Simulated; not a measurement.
`C[SiH]1[AlH][SiH2]1`. Total charge 0; spin multiplicity 1.

Cartesian coordinates in Å:
```
C -0.982 1.799 0.339
Si 0.215 0.443 -0.165
Al 0.593 -1.404 -1.648
Si 0.637 -1.653 0.755
H -0.659 2.264 1.273
H -1.035 2.568 -0.434
H -1.982 1.385 0.485
H 1.610 0.982 -0.343
H 0.748 -2.038 -3.096
H -0.686 -2.332 0.949
H 1.540 -2.014 1.886
```

Task: List the harmonic frequencies (cm⁻¹, unscaled) at PBE0-D4/def2-TZVP. (Estimate.)

Result: the program gave: 78, 121, 136, 246, 280, 324, 375, 432, 443, 522, 567, 586, 670, 735, 778, 870, 910, 1260, 1445, 1447, 1904, 2114, 2148, 2186, 3053, 3140, 3149.

Task: Is this a minimum?

Result: Yes, all 27 modes are real.

Task: Give the ideal-gas thermochemistry at 298.15 K and 1 bar (rigid rotor, harmonic oscillator; point group C1, symmetry number 1).

Result: Zero-point energy 179.0 kJ/mol; H(298) − E = 202.9 kJ/mol; entropy 364.4 J/(mol·K), of which translation 166.6, rotation 114.3, vibration 83.6; G(298) − E = 94.3 kJ/mol. Modes under 100 cm⁻¹ are hindered rotations or soft bends, so the harmonic entropy is rough.

Task: And at 400, 500, 600, 800 and 1000 K?

Result: 
```
T (K)  H − E (kJ/mol)  S (J/mol/K)  G − E (kJ/mol)
  400           216.9        404.7            55.1
  500           232.4        439.2            12.8
  600           249.3        469.9           -32.6
  800           286.3        523.0          -132.1
 1000           326.6        567.9          -241.3
```

Wall-clock times of runs on this molecule (11 atoms): PBE0-D4/def2-TZVP relaxation, 1.7 min; PBE0-D4/def2-TZVP vibrational analysis, 3.9 min. They ran on 2 threads of Arm Neoverse V2. The hosts were shared with other jobs. The program was a development build.
